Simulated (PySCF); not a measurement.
A mixed set of molecules.

All values: PBE0/def2-SVPD (PySCF) at GFN2-xTB geometries, gas phase, one conformer each. Core orbitals are frozen in the response; Δα² is half the sum of the squared differences of the principal polarisabilities.

Question: Rank by HOMO–LUMO gap, lowest first.
A. `C1CCS1(=O)=O`
B. `CSC1=C(F)C1`
C. `[C@H]1(F)[C@H](C)C=C1`
D. `FC1=CCCS1`
E. `CC(=O)O[SiH2]C=O`
F. `[SiH3][SiH2]c1ccco1`

Answer: E (5.41 eV), D (6.16 eV), F (6.29 eV), B (6.43 eV), C (7.54 eV), A (8.75 eV).

Question: Rank by dipole moment, lowest first.
A. `[CH3:1][S:2][C:3]1=[C:4]([F:5])[CH2:6]1` with C1–S2–C3–C4 0°
B. `[CH3:1][C:2](=[O:3])[O:4][SiH2:5][CH:6]=[O:7]` with C1–C2–O4–Si5 179°, C2–O4–Si5–C6 178°, O4–Si5–C6–O7 -179°
C. `[CH:1]#[C:2][SiH2:3][N:4]([SiH3:5])[SiH3:6]` with C2–Si3–N4–Si5 68°
D. `[SiH3:1][SiH2:2][c:3]1[cH:4][cH:5][cH:6][o:7]1` with Si1–Si2–C3–C4 -115°
E. `[F:1][C:2]1=[CH:3][CH2:4][CH2:5][S:6]1` with C2–C3–C4–C5 14°, C3–C4–C5–S6 -19°, C4–C5–S6–C2 16°, F1–C2–S6–C5 172°
F. `[O:1]=[S:2]1(=[O:3])[CH2:4][CH2:5][CH2:6]1` with O1–S2–C4–C5 126°, S2–C4–C5–C6 -17°, C4–C5–C6–S2 17°, O1–S2–C6–C5 -126°

Answer: C (0.40 D), D (0.95 D), A (1.12 D), E (2.83 D), B (3.06 D), F (5.13 D).

All values together:

```
                  SMILES   formula  μ (D)  HOMO (eV)  LUMO (eV)  α (Å³)  Δα (Å³)  electrons  α per electron (Å³)
C#C[SiH2]N([SiH3])[SiH3]  C2H9NSi3   0.40      -7.65      -0.60   15.52     3.30         70                0.222
               FC1=CCCS1    C4H5FS   2.83      -6.13       0.03    9.60     3.66         54                0.178
            O=S1(=O)CCC1   C3H6O2S   5.13      -8.49       0.26    8.80     1.49         56                0.157
      C[C@@H]1C=C[C@H]1F     C5H7F   2.00      -7.78      -0.25    8.45     2.21         46                0.184
     [SiH3][SiH2]c1ccco1  C4H8OSi2   0.95      -6.69      -0.39   15.75     6.53         68                0.232
        CC(=O)O[SiH2]C=O  C3H6O3Si   3.06      -7.32      -1.91   10.44     4.36         62                0.168
             CSC1=C(F)C1    C4H5FS   1.12      -6.22       0.22   10.21     4.90         54                0.189
```

Conformers: `[CH:1]#[C:2][SiH2:3][N:4]([SiH3:5])[SiH3:6]` with C2–Si3–N4–Si5 68°; `[F:1][C:2]1=[CH:3][CH2:4][CH2:5][S:6]1` with C2–C3–C4–C5 14°, C3–C4–C5–S6 -19°, C4–C5–S6–C2 16°, F1–C2–S6–C5 172°; `[O:1]=[S:2]1(=[O:3])[CH2:4][CH2:5][CH2:6]1` with O1–S2–C4–C5 126°, S2–C4–C5–C6 -17°, C4–C5–C6–S2 17°, O1–S2–C6–C5 -126°; `[SiH3:1][SiH2:2][c:3]1[cH:4][cH:5][cH:6][o:7]1` with Si1–Si2–C3–C4 -115°; `[CH3:1][C:2](=[O:3])[O:4][SiH2:5][CH:6]=[O:7]` with C1–C2–O4–Si5 179°, C2–O4–Si5–C6 178°, O4–Si5–C6–O7 -179°; `[CH3:1][S:2][C:3]1=[C:4]([F:5])[CH2:6]1` with C1–S2–C3–C4 0°.

How closely does the mean polarisability follow the number of electrons in this set?

The correlation coefficient is 0.90; α per electron runs from 0.157 to 0.232 Å³.

Timing: 7 timed runs behind this (TDDFT PBE0/def2-SVPD; inputs of 11 to 15 atoms) took 26 to 70 s of wall time each (median 30 s), on one thread of various Arm Neoverse and Intel Xeon processors (where recorded). Some hosts were shared with other jobs.
